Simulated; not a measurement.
Lr II, configuration [Rn] 5f14 7s2.

Calculated with a radial shooting solver on a logarithmic mesh with Libxc functionals: Dirac Kohn-Sham, exchange-only PBE, spin-unpolarised, spherical densities, finite nucleus; Fermi nuclear charge, rms radius 5.95 fm (estimated from 0.836 A^(1/3) + 0.57 fm).

Energy parts (hartree):
| part | energy |
|---|---|
| total | -37719.7282 |
| kinetic | 49649.9969 |
| electron-nucleus | -100579.6379 |
| Hartree | 13797.4497 |
| exchange | -587.5369 |

Orbitals (lengths in bohr, moments of r in powers of bohr; r(90%) holds 90 % of the orbital's charge):
\begin{tabular}{lrrrrrr}
orbital & occ. & eigenvalue (hartree) & r(90%) & <r> & <r^2> & small-component weight \\ \hline
1s1/2 & 2 & -5632.184 & 0.0215 & 0.01143 & 0.0001871 & 1.67e-01 \\
2s1/2 & 2 & -1100.478 & 0.0753 & 0.04704 & 0.002700 & 4.03e-02 \\
2p1/2 & 2 & -1067.502 & 0.0643 & 0.03733 & 0.001800 & 4.06e-02 \\
2p3/2 & 4 & -816.4942 & 0.0801 & 0.04918 & 0.002952 & 3.25e-02 \\
3s1/2 & 2 & -287.5391 & 0.183 & 0.1234 & 0.01760 & 1.40e-02 \\
3p1/2 & 2 & -271.9445 & 0.175 & 0.1149 & 0.01557 & 1.41e-02 \\
3p3/2 & 4 & -212.4315 & 0.204 & 0.1361 & 0.02157 & 1.16e-02 \\
3d3/2 & 4 & -187.9412 & 0.181 & 0.1165 & 0.01594 & 1.15e-02 \\
3d5/2 & 6 & -176.7860 & 0.189 & 0.1225 & 0.01750 & 1.10e-02 \\
4s1/2 & 2 & -78.00276 & 0.381 & 0.2656 & 0.07985 & 5.32e-03 \\
4p1/2 & 2 & -70.63072 & 0.380 & 0.2620 & 0.07835 & 5.23e-03 \\
4p3/2 & 4 & -54.26236 & 0.435 & 0.3018 & 0.1035 & 4.30e-03 \\
4d3/2 & 4 & -42.66878 & 0.435 & 0.2947 & 0.1000 & 4.08e-03 \\
4d5/2 & 6 & -39.81677 & 0.451 & 0.3059 & 0.1075 & 3.87e-03 \\
4f5/2 & 6 & -24.53920 & 0.440 & 0.2873 & 0.09571 & 3.53e-03 \\
4f7/2 & 8 & -23.73308 & 0.447 & 0.2926 & 0.09913 & 3.44e-03 \\
5s1/2 & 2 & -18.41551 & 0.755 & 0.5360 & 0.3216 & 1.89e-03 \\
5p1/2 & 2 & -15.30113 & 0.781 & 0.5499 & 0.3400 & 1.79e-03 \\
5p3/2 & 4 & -10.95104 & 0.899 & 0.6330 & 0.4500 & 1.42e-03 \\
5d3/2 & 4 & -6.40192 & 0.996 & 0.6868 & 0.5359 & 1.19e-03 \\
5d5/2 & 6 & -5.76537 & 1.04 & 0.7147 & 0.5804 & 1.11e-03 \\
6s1/2 & 2 & -2.82420 & 1.67 & 1.177 & 1.549 & 4.62e-04 \\
6p1/2 & 2 & -1.87426 & 1.88 & 1.303 & 1.912 & 3.73e-04 \\
6p3/2 & 4 & -1.19828 & 2.31 & 1.588 & 2.852 & 2.47e-04 \\
5f5/2 & 6 & -0.72239 & 1.55 & 0.9771 & 1.163 & 6.37e-04 \\
5f7/2 & 8 & -0.62500 & 1.62 & 1.013 & 1.258 & 6.02e-04 \\
7s1/2 & 2 & -0.39435 & 4.72 & 3.238 & 11.81 & 5.60e-05 \\
6d3/2 & 0 & -0.28447 & 4.15 & 2.619 & 8.192 & 8.61e-05 \\
6d5/2 & 0 & -0.25381 & 4.51 & 2.838 & 9.637 & 7.19e-05 \\
7p1/2 & 0 & -0.24363 & 6.03 & 4.083 & 18.88 & 3.37e-05 \\
7p3/2 & 0 & -0.19262 & 7.13 & 4.894 & 26.95 & 2.40e-05 \\
\end{tabular}

The highest occupied level is 7s1/2 at -10.731 eV. The density falls to 0.001 e/bohr^3 at r = 4.60 bohr. For comparison, the ionisation energy in NIST's Atomic Spectra Database is 14.54 eV (theoretical). In exact Kohn-Sham theory the highest level is minus the ionisation energy, but local and semilocal functionals leave it too shallow, through self-interaction and a potential that decays too fast; potentials with the right tail come closer. The electron density at the nucleus is 1.574e+07 e/bohr^3. Summed over all electrons, <r^2> = 71.23 bohr^2, which gives a Langevin (diamagnetic) susceptibility term of -56.4 x 10^-6 cm^3/mol.

Cost: the calculation behind this needed 0.21 s on one thread (processor not recorded).
